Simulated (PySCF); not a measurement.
**AcBe at PBE0**

Computed with PBE0; PySCF, spin-free X2C with a Gaussian nucleus, basis sets Ac ANO-RCC-VDZP, Be ANO-RCC-VDZP.

```
state                                                     : quartet, about 0.0 electrons in the 5f shell (Mulliken), a second solution, started from another occupation
bond length                                               : 274.1 pm
harmonic wavenumber                                       : 383 cm⁻¹
force constant                                            : 0.748 mdyn/Å
rotational constant Be                                    : 0.2588 cm⁻¹
anharmonicity ωexe                                        : 2.66 cm⁻¹
vibration–rotation constant αe                            : 0.00204 cm⁻¹
energy of the minimum from ground-state Ac (6d1 7s2) + Be : -0.54 eV
bond order (Mayer)                                        : 1.77
dipole moment (positive dipole means Ac(−)Be(+))          : -3.06 D
```

These are scalar-relativistic numbers at best; spin–orbit coupling would shift them, the dissociation energy most.
